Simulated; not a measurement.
Reaction (substitution at a C–S bond): `CO[Si](F)(Cl)SC` + `N=C[SiH3]` → `C/N=C\[SiH3]` + `CO[Si](F)(S)Cl`

Calculated with an electronic-structure code (gas phase, PBE0-D4/def2-TZVP geometries, no zero-point term in ΔE). CBS: MP2 limit from def2 TZ/QZ plus the TZ coupled-cluster correction, frozen cores. Functionals use def2-TZVPP. B3LYP here is the variant with VWN-RPA as its local correlation; programs differ in this. One conformer a species, not always the lowest.

```tsv
level	ΔE (kJ/mol)	difference from CCSD(T)/CBS
PBE-D4	1.4	-6.1
r2SCAN-D4	1.7	-5.8
PBE0-D4	3.3	-4.2
ωB97X-V	6.5	-1.0
ωB97M-V	6.8	-0.7
B2PLYP	5.4	-2.1
B3LYP	4.5	-3.0
MP2/def2-QZVPP	7.6	0.1
HF/CBS(def2)	9.9	2.4
MP2/CBS(def2)	8.8	1.3
CCSD(T)/CBS	7.5	0
```

Largest T1 diagnostic among the species: 0.012.

In def2-TZVPP, CCSD(T) changes the Hartree–Fock value by −5.4 kJ/mol (the triples alone add −0.7 kJ/mol) and MP2 changes it by −4.1 kJ/mol.

CCSD(T)/CBS has its own doubt, a few kJ/mol and more with outer-core shells, so smaller differences from it don't rank the levels.

Wall times of runs on species here: PBE0-D4/def2-TZVP vibrational analysis (2 runs), 52 s to 3.1 min each. They ran on 2 threads of Arm Neoverse V1 or Arm Neoverse V2. Shared hosts; development build.
